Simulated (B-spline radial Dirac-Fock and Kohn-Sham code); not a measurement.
**Characteristic X-ray lines: Bk⁷⁶⁺**

System: Bk⁷⁶⁺, configuration [Ar] 3d3.

Level of theory: Dirac-Fock (average of configuration) total-energy differences with a finite nucleus, the Breit interaction including its frequency dependence, and self-energy and vacuum-polarisation corrections; an atomic code on a B-spline grid. A line energy is the difference of two single-hole energies; the list is a selection of electric-dipole transitions between resolved j subshells. Correlation energy is missing from these numbers.

```
       line  energy (keV)  wavelength (Å)
 Kβ1 (K-M3)       127.544        0.097209
 Kβ3 (K-M2)       126.237        0.098215
 Kα1 (K-L3)       112.326         0.11038
 Kα2 (K-L2)       107.324         0.11552
Lβ3 (L1-M3)        21.061         0.58870
Lβ4 (L1-M2)        19.754         0.62765
 Lη (L2-M1)        18.564         0.66789
 Lℓ (L3-M1)        13.561         0.91425
```

Values without a named source are computed, but for edge energies of neutral atoms, which are taken from tables.
